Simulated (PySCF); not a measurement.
Cl₂Y, charge +1, singlet, geometry from GFN2-xTB (such geometries of metal compounds can be far from the true shape) (the multiplicity is a formal guess) (all electrons, no relativity); HF/3-21G run with PySCF.

A correct input:

Input for PySCF:
```python
from pyscf import gto, scf

mol = gto.M(
    atom='''
Y     0.575910   -0.037251    0.562398
Cl    0.554801    0.353364   -1.869131
Cl   -1.876005   -0.267905    0.578924
''',
    basis='3-21g',
    charge=1,
    spin=0,
    verbose=4,
)

mf = scf.RHF(mol)
mf.kernel()
```

It converges to -4230.19420 Eh.

Edit:
```diff
     charge=1,
-    spin=0,
+    spin=1,
 )
```

### Question
What does the program do after this edit?

### Answer
spin was given the multiplicity 2S+1, but PySCF reads 2S. The program stops before any SCF cycle: `RuntimeError: Electron number 72 and spin 1 are not consistent`.

Edit:
```diff
     atom='''
-Y     0.575910   -0.037251    0.562398
-Cl    0.554801    0.353364   -1.869131
-Cl   -1.876005   -0.267905    0.578924
+Y     0.57590956   -0.03725126    0.56239799
+Cl    0.55480110    0.35336423   -1.86913145
+Cl    0.20812232   -0.07184939    0.56487694
 ''',
```

### Question
What happens when this is run?

### Answer
Atom 3 was placed far too close to atom 1. The run ends without an error, but with the wrong result: -4104.46506 Eh against -4230.19420 Eh for the correct input (125.73 Eh). Signs: nuclear repulsion 1153.47 Eh in place of 328.54 Eh.

Edit:
```diff
     basis='3-21g',
-    charge=1,
     spin=0,
```

### Question
Predict the outcome of the edited job.

### Answer
The charge was left out. The program stops before any SCF cycle: `RuntimeError: Electron number 73 and spin 0 are not consistent`.

Edit:
```diff
     spin=0,
+    max_memory=4,
 )
```

### Question
What happens when this is run?

### Answer
max_memory was typed in GB, but PySCF reads MB. The program accepts it and gives the same energy as the correct input, -4230.19420 Eh, so here the slip costs only time (roughly 2 s against 0.5 s).
